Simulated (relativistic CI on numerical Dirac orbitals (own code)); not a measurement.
Radial Dirac CI calculation of Og III.

Command:

```sh
python run_levels.py task.json out
```

Input:

```
atom Og  Z=118  charge=2  electrons=116
nucleus A=295  rms_radius_fm=6.1352
hamiltonian dirac-coulomb  breit=on  qed=on  c_scale=1
orbitals kli  potential=per-configuration
slater_scale 1
correlation none
mixing on
grid step=0.0125 r_max=131.3
scf mixing=0.4 start=green max_iterations=150 tolerance=2e-08 node_fill=0.05
configurations
  [Rn] 5f14 6d10 7s2 7p4
  [Rn] 5f14 6d10 7s2 7p3 7d
  [Rn] 5f14 6d10 7s2 7p3 8s
end
```

Output:

```
SCF 1: [Rn] 5f14 6d10 7s2 7p4
 iter      energy (Ha)   residual   last orbital (Ha)
    1    -54734.691079   3.72e+00     -1.43272
    2    -54794.928441   1.77e+00     -0.96900
    3    -54803.840720   6.30e-01     -0.87864
    4    -54805.177885   8.46e-02     -0.90770
    5    -54805.184875   3.17e-02     -0.89740
    6    -54805.191024   1.06e-02     -0.89023
    7    -54805.194546   2.79e-03     -0.89369
    8    -54805.193949   1.76e-04     -0.89292
    9    -54805.193998   9.98e-05     -0.89288
   10    -54805.194018   1.82e-06     -0.89292
   11    -54805.194019   7.11e-07     -0.89292
   12    -54805.194018   8.79e-09     -0.89292
SCF 2: [Rn] 5f14 6d10 7s2 7p3 7d
 iter      energy (Ha)   residual   last orbital (Ha)
    1    -54734.691271   3.72e+00     -0.68907
    2    -54794.363243   1.77e+00     -0.49612
    3    -54803.278227   6.32e-01     -0.46430
    4    -54804.613391   7.88e-02     -0.47505
    5    -54804.619304   3.24e-02     -0.47115
    6    -54804.625935   1.11e-02     -0.46774
    7    -54804.629421   2.46e-03     -0.46907
    8    -54804.629102   6.86e-04     -0.46886
    9    -54804.628964   1.36e-04     -0.46876
   10    -54804.628993   5.28e-07     -0.46878
   11    -54804.628993   3.02e-07     -0.46878
   12    -54804.628993   6.56e-09     -0.46878
SCF 3: [Rn] 5f14 6d10 7s2 7p3 8s
 iter      energy (Ha)   residual   last orbital (Ha)
    1    -54734.988580   3.71e+00     -0.76560
    2    -54794.453899   1.77e+00     -0.60708
    3    -54803.396025   6.28e-01     -0.57392
    4    -54804.719805   7.95e-02     -0.58457
    5    -54804.725442   3.18e-02     -0.58078
    6    -54804.731350   1.15e-02     -0.57739
    7    -54804.735192   3.34e-03     -0.57878
    8    -54804.734604   3.77e-04     -0.57847
    9    -54804.734518   1.49e-04     -0.57840
   10    -54804.734551   7.27e-07     -0.57842
   11    -54804.734551   8.76e-07     -0.57842
   12    -54804.734551   6.00e-09     -0.57842
orbital energies (Ha): 6s -8.7786  6p1/2 -7.0454  6p3/2 -4.3327  6d3/2 -2.2247  6d5/2 -1.9708  7s -1.7614  7p1/2 -1.2891  7p3/2 -0.8929
configuration averages (Ha): Dirac-Coulomb, Breit, QED
  7p4                         -54805.194018   98.989053   68.347687
  7p3 7d                      -54804.628993   98.987093   68.347328
  7p3 8s                      -54804.734551   98.987698   68.348147
levels: no., configuration, term, J, E (cm-1), weight
   1 7p4                    3P   2                0.0  0.71
   2 7p4                    1S   0            12964.8  0.61
   3 7p3 8s                 3P*  2            65311.7  0.46
   4 7p3 8s                 1P*  1            68949.5  0.27
   5 7p3 7d                 3D*  2            83292.3  0.34
   6 7p3 7d                 3F*  3            86056.0  0.28
   7 7p3 7d                 3F*  4            86700.5  0.48
   8 7p3 7d                 3P*  0            87671.0  0.58
   9 7p3 7d                 3P*  1            88256.3  0.32
  10 7p3 7d                 3D*  2            91846.0  0.32
  11 7p4                    3P   1            92426.0  1.00
  12 7p4                    1D   2            98439.3  0.71
  13 7p3 7d                 3D*  3           100616.9  0.38
  14 7p3 7d                 3D*  1           105435.1  0.42
lowest total energy -54638.155969 Ha
end: converged
```

With so few configurations and no correlation, terms lie too far apart (by 10 to 50 % or more near neutrality), their order can be wrong, and levels of other configurations are missing.
